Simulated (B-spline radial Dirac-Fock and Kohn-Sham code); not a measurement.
These are calculated numbers from a radial finite-basis atomic code; the model is ΔSCF Dirac-Fock with Breit, self-energy and vacuum polarisation, finite nucleus, configuration average. Correlation and solid-state effects are left out.

Question: Identify the element and charge state from the binding energies below (tabulated ground configuration; the least bound level is included).

| level | binding energy (eV) |
| --- | --- |
| 1s | 8642.8 |
| 2s | 1721.1 |
| 2p | 1612.4 |

Answer: Co¹⁹⁺: Z = 27 with 8 electrons, [He] 2s2 2p4. The hydrogen-like estimate √(E/Ry) = 25.2 for the K level lies 1.8 below Z; the outermost level, at 1612.4 eV, fixes the charge.

Question: An atom or ion in its tabulated ground configuration has these computed binding energies (the last is its least bound level). Which is it?

```
level  binding energy (eV)
   L2              20064.3
   M1               5962.0
   M3               4873.5
   M4               4328.2
   N2               2023.8
   N5               1536.6
 N6,7               1210.6
```

Answer: Ac³¹⁺: Z = 89 with 58 electrons, [Kr] 4d10 4f12.

Question: Identify the element and charge state from the binding energies below (tabulated ground configuration; the least bound level is included).

```tsv
level	binding energy (eV)
2p1/2	27110.2
2p3/2	22419.1
3s	9651.2
3p1/2	9267.0
3p3/2	8125.3
4s	4566.5
4d	3712.7
```

Answer: Cm⁵⁹⁺: Z = 96 with 37 electrons, [Kr] 4d1.

Question: Identify the element and charge state from the binding energies below (tabulated ground configuration; the least bound level is included).

```
level  binding energy (eV)
   1s              85857.5
2p1/2              15029.2
2p3/2              12986.6
   3s               4036.1
4p1/2               1044.7
4f5/2                436.4
   5p                362.0
```

Answer: Tl¹⁵⁺: Z = 81 with 66 electrons, [Kr] 4d10 4f14 5s2 5p4. The hydrogen-like estimate √(E/Ry) = 79.4 for the K level lies 1.6 below Z (screening lowers it, relativity raises it); the outermost level, at 362.0 eV, fixes the charge.
